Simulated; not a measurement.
CHO2 (SMILES O=C=[OH+]), charge +1, singlet, geometry from GFN2-xTB, with bond 1-2 at 1.8 times its length.

Input for the program:
Input:
```yaml
crystal:
  periodic: [false, false, false]
  atoms:
    - {symbol: O, position_ang: [2.09642783, -0.25889459, -0.09365094]}
    - {symbol: C, position_ang: [0.10887143, -0.00061822, -0.02177577]}
    - {symbol: O, position_ang: [-1.06740096, 0.07785148, 0.11883730]}
    - {symbol: H, position_ang: [-1.81857638, 0.53373819, -0.32639241]}
basis:
  gaussian:
    orbitals: STO-3G
hamiltonian:
  xc: pbe0
total_charge: 1
scf: {lower_state_search: off}
magnetization: {spin_polarized: true}
```

Question: What number of basis functions does PBE0/STO-3G run with an electronic-structure code give?

Answer: 16

Question: Predict the total energy from PBE0/STO-3G.

Answer: -185.8073 Eh. This is the closed-shell solution (S² = 0). With the search for lower states off, its stability wasn't checked, and at such a stretched bond a broken-symmetry state may lie lower.
